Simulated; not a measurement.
System: SiH3F, charge 0, singlet. SiH3F (fluorosilane, SMILES [SiH3]F).
B3LYP-D3(BJ)/def2-TZVP minimum from the program:
```xyz
5

Si    -0.4862     0.0000    -0.1271
F      1.0677    -0.0001     0.2790
H     -0.8510     1.3637    -0.5621
H     -0.6773    -0.9663    -1.2277
H     -1.2744    -0.3971     1.0573
```
Charge 0, spin multiplicity 1.

Atomisation energy term by term, kcal/mol (programs: the program). UHF or UKS for unpaired electrons; spin-orbit terms are left out. Cores are frozen in correlated methods. Rows without X2C or -DK are non-relativistic. CBS(X,Y): correlation extrapolated as X^-3, Hartree-Fock from the larger set (Q,5: extrapolated as (X+1)exp(-9√X)). A bracket is a step between two methods taken in the basis named. 'core' is core correlation in cc-pwCVTZ (1s frozen past Ne), 'X2C' scalar relativity in cc-pVTZ-DK, both at CCSD(T). For partners of very few electrons the exact lower level stands in for a higher one.

```tsv
term	basis	kcal/mol
Hartree-Fock	CBS(cc-pV(Q+d)Z,cc-pV(5+d)Z)	296.53
CCSD correlation	CBS(cc-pV(Q+d)Z,cc-pV(5+d)Z)	83.26
(T)	CBS(cc-pV(Q+d)Z,cc-pV(5+d)Z)	3.29
CCSDT(Q) - CCSD(T)	cc-pV(T+d)Z	-0.14
CCSDTQ - CCSDT(Q)	cc-pV(D+d)Z	-0.03
core correlation	cc-pwCVTZ	-0.22
scalar relativity	X2C, cc-pVTZ-DK	-0.93
minus zero-point energy	B3LYP-D3(BJ)/def2-TZVP, harmonic	-17.20
sum: D0		364.6
```

The step beyond CCSD(T) by other levels: CCSDTQ in cc-pV(D+d)Z 0.21; CCSDT(Q) in cc-pV(D+d)Z 0.24 kcal/mol.
